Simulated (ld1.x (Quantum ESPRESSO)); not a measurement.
## PBE PAW dataset for Pr, scalar-relativistic all-electron reference.

```json
{
 "Element": "praseodymium",
 "Generator": "ld1.x (Quantum ESPRESSO) 7.5",
 "Type": "PAW",
 "Functional": "PBE",
 "Relativity": "scalar-relativistic",
 "Frozen core": "[Kr] 4d10",
 "Valence charge": "13",
 "Reference configuration": "4f3 5s2 5p6 5d0 6s2 6p0",
 "Partial waves": "5s (bound): rcut 1.95, rcutus 2.30 bohr; 6s (bound): rcut 1.95, rcutus 2.30 bohr; 5p (bound): rcut 2.40, rcutus 2.65 bohr; 6p (bound, empty): rcut 2.40, rcutus 2.65 bohr; 5d (bound, empty): rcut 3.65, rcutus 4.05 bohr; 5d channel at 2.4 Ry: rcut 3.65, rcutus 4.05 bohr; 4f (bound): rcut 1.75, rcutus 1.90 bohr; 4f channel at 0.75 Ry: rcut 1.75, rcutus 1.90 bohr",
 "Local potential": "all-electron potential smoothed inside 1.65 bohr (lloc = -2)",
 "Core correction": "a·sin(br)/r model core, default radius (ld1.x builds one for every PAW set, though the input has nlcc=.false.)",
 "Augmentation charge": "BESSEL, radius 1.35 bohr"
}
```

All-electron outer shells of the reference configuration (PBE, scalar-relativistic, ld1.x):

```
shell  level (eV)  outermost node (bohr)  outermost maximum (bohr)
   4p     -215.23                   0.32                      0.60
   4d     -110.50                   0.30                      0.64
   5s      -39.03                   0.74                      1.35
   5p      -21.47                   0.79                      1.53
   6s       -3.46                   1.81                      3.85
   5d       -2.02                   0.91                      2.28
   4f       -1.25                      –                      0.69
   6p       -1.24                   2.18                      5.13
```

Results:

```
Cutoffs needed                            : 35 Ry and 55 Ry (the cutoffs (Ry, on a coarse ladder) from which the occupation-weighted sum of valence levels, in a spherical-Bessel basis at the reference potential, stays within 10 and 1 mRy of its value at 400 Ry)
Ghost test                                : no extra level below or beside the all-electron valence levels (s, p, d, f tested) (spherical-Bessel basis up to 400 Ry, 20 bohr box)
Configuration tests                       : test run stopped at test 3 of 7 (negative rho)
Lowest eigenvalue of the overlap operator : 0.04 (p channel)
```

Generation and tests took about 2.3 s on one core of a shared server CPU.
